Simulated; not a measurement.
Species: H I. Configuration: 2s1 (not the ground configuration).

Calculated with a radial shooting solver on a logarithmic mesh with Libxc functionals: Dirac Kohn-Sham, LDA (Slater exchange, Perdew-Zunger correlation), spin-unpolarised, spherical densities, point nucleus.

Energy parts (hartree):
total: -0.12422
kinetic: 0.11680
electron-nucleus: -0.24193
Hartree: 0.07481
exchange-correlation: -0.07390

Orbitals (lengths in bohr, moments of r in powers of bohr):
orbital  occ.  eigenvalue (hartree)   <1/r>    <r>
1s1/2       0              -0.44073   1.076  1.404
2s1/2       1              -0.07156  0.2419  6.026
2p1/2       0              -0.06059  0.2204  5.591
2p3/2       0              -0.06059  0.2204  5.591

The highest occupied level is 2s1/2 at -1.947 eV. The configuration is held as typed, so some empty levels lie below it. The density falls to 0.001 e/bohr^3 at r = 1.30 bohr. Summed over all electrons, <r^2> = 42.09 bohr^2, which gives a Langevin (diamagnetic) susceptibility term of -33.3 x 10^-6 cm^3/mol.

Run time: the calculation behind this took 0.03 s on one thread (processor not recorded).
